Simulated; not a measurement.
Species: Se I. Configuration: [Ar] 3d10 4s2 4p4 (the NIST ground configuration). Calculated with a radial shooting solver on a logarithmic mesh with Libxc functionals: Dirac Kohn-Sham, BLYP, spin-unpolarised, spherical densities, point nucleus; open shells are shared between the two j in proportion to 2j + 1.

Normalised radial functions P(r) = r R(r) (large component), r in bohr:

```
   r/bohr * 3p1/2, o 3p3/2, + 4p1/2 (the largest magnitude, 1.41, reaches the edge; | marks zero, & curves that meet)
 0.001697                             &
 0.002228                             &
 0.002924                             &
 0.003838                             &
 0.005079                             &
 0.006666                             &
  0.00875                             +&
  0.01149                             +&
  0.01508                             + &
  0.01979                             |+o*
  0.02597                             |+  &
  0.03409                             | +   &
  0.04511                             | +     &
  0.05921                             |  +       &
  0.07772                             |  +         o*
    0.102                             |   +         o*
   0.1339                             |  +         &
   0.1758                             |+     &
   0.2307                         *o +|
   0.3028             *o          +   |
   0.4006    *o                 +     |
   0.5259  &                     +    |
   0.6903       &                    +|
    0.906               &             |    +
    1.189                      o*     |         +
    1.561                           & |            +
    2.049                             &            +
    2.689                             &          +
    3.558                             &      +
    4.671                             &  +
    6.131                             &+
    8.047                             &
```

3p1/2: eigenvalue -156.65 eV, 1 radial node at r = 0.212 bohr, <r> = 0.583 bohr, 90 % of the charge inside 0.892 bohr. 3p3/2: eigenvalue -150.77 eV, 1 radial node at r = 0.216 bohr, <r> = 0.593 bohr, 90 % of the charge inside 0.908 bohr. 4p1/2: eigenvalue -6.625 eV, 2 radial nodes at r = 0.205, 0.730 bohr, <r> = 2.28 bohr, 90 % of the charge inside 3.56 bohr.

Cost: the calculation behind this took 0.12 s of wall time on one thread (processor not recorded).
